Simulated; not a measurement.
Saddle search on C$_{3}$H$_{10}$Si, closed shell by partitioned rational-function steps on PBE0-D4/def2-TZVP gradients, from this start:

```
atom    x (Å)    y (Å)    z (Å)
 Si1   0.6750  -0.7240   1.2965
  C2  -0.6754  -0.0201  -0.3398
  C3  -0.1380  -0.2305  -1.7333
  C4  -0.4245   1.1668   0.3758
  H5   0.6387   0.8804   1.5300
  H6  -0.6194  -0.8045   2.0618
  H7   1.6994  -0.4527   0.2283
  H8   1.3856  -1.8957   1.9744
  H9  -1.6120  -0.5385  -0.1115
 H10  -0.9057   0.0278  -2.4833
 H11   0.7400   0.4035  -1.9262
 H12   0.1594  -1.2723  -1.9176
 H13   0.2232   1.9312  -0.0688
 H14  -1.1463   1.5288   1.1138
```

```csv
step,energy less the last (meV),largest force (eV/Å),curvature followed (eV/Å²)
1,23.8,0.300,-7.02
2,7.2,0.105,-6.97
3,22.2,0.351,-7.02
4,4.3,0.042,-7.01
5,3.6,0.045,-7.02
6,3.4,0.097,-7.02
7,7.0,0.167,-7.02
8,2.2,0.027,-7.02
9,1.7,0.023,-6.99
10,0.5,0.053,-6.99
11,0.3,0.055,-6.97
12,0.7,0.091,-6.99
13,0.7,0.096,-6.98
14,0.3,0.044,-6.98
15,0.1,0.030,-6.98
16,0.0,0.014,-6.98
```

The search ended at:

```xyz
14
angstrom
Si 0.6773 -0.7021 1.2741
C -0.6754 -0.0420 -0.3324
C -0.1352 -0.2396 -1.7230
C -0.4438 1.1497 0.3717
H 0.6200 0.8894 1.5256
H -0.5971 -0.8093 2.0502
H 1.6916 -0.4072 0.2172
H 1.4283 -1.8276 1.9644
H -1.5989 -0.5632 -0.1056
H -0.8194 0.1880 -2.4644
H 0.8342 0.2473 -1.8441
H -0.0077 -1.2966 -1.9649
H 0.1904 1.9128 -0.0704
H -1.1643 1.5006 1.1018
```

Timing: a run of the calculation behind this (14 atoms in its input) needed 36 s of wall time on 4 threads of Arm Neoverse V2. The command was `dft run in.yaml --threads 4 --pin off --events-out ev --progress --plain --max-ram 9574MiB`. The host was shared with other jobs. The program was a development build.
